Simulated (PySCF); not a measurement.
**At⁻ (astatine, charge -1) across methods**

[Rn], closed-shell 1S. All numbers are calculated (PySCF 2.14, scalar relativity through the core potential, in aug-cc-pVQZ-PP with ECP60MDF).

| method | E (hartree) | mean ε 5d (eV) | mean ε 6s (eV) | mean ε 6p (eV) | Σ⟨r²⟩ (bohr²) | ⟨S²⟩ |
| --- | --- | --- | --- | --- | --- | --- |
| B3LYP | -262.6768 | -34.156 | -13.521 | -0.794 | 89.18 | 0.000 |
| LDA | -262.2782 | -31.916 | -12.326 | -0.190 | 89.33 | 0.000 |
| UHF | -261.43913 | -42.000 | -18.445 | -3.166 | 88.03 | 0.000 |
| PBE0 | -262.5919 | -34.648 | -13.850 | -0.980 | 88.20 | 0.000 |
| r2SCANh | -262.6805 | -33.887 | -13.218 | -0.603 | 87.87 | 0.000 |
| PBE | -262.6033 | -31.986 | -12.052 | -0.047 | 89.71 | 0.000 |
| BP86 | -262.7533 | -32.083 | -12.180 | -0.160 | 89.29 | 0.000 |
| TPSS | -262.5018 | -32.036 | -12.112 | -0.082 | 88.98 | 0.000 |
| r2SCAN | -262.7004 | -32.918 | -12.538 | -0.247 | 88.12 | 0.000 |

Energies and moments cover only the electrons outside the core potential. Spin-orbit coupling, which splits the p, d and f shells strongly at this Z, is absent.
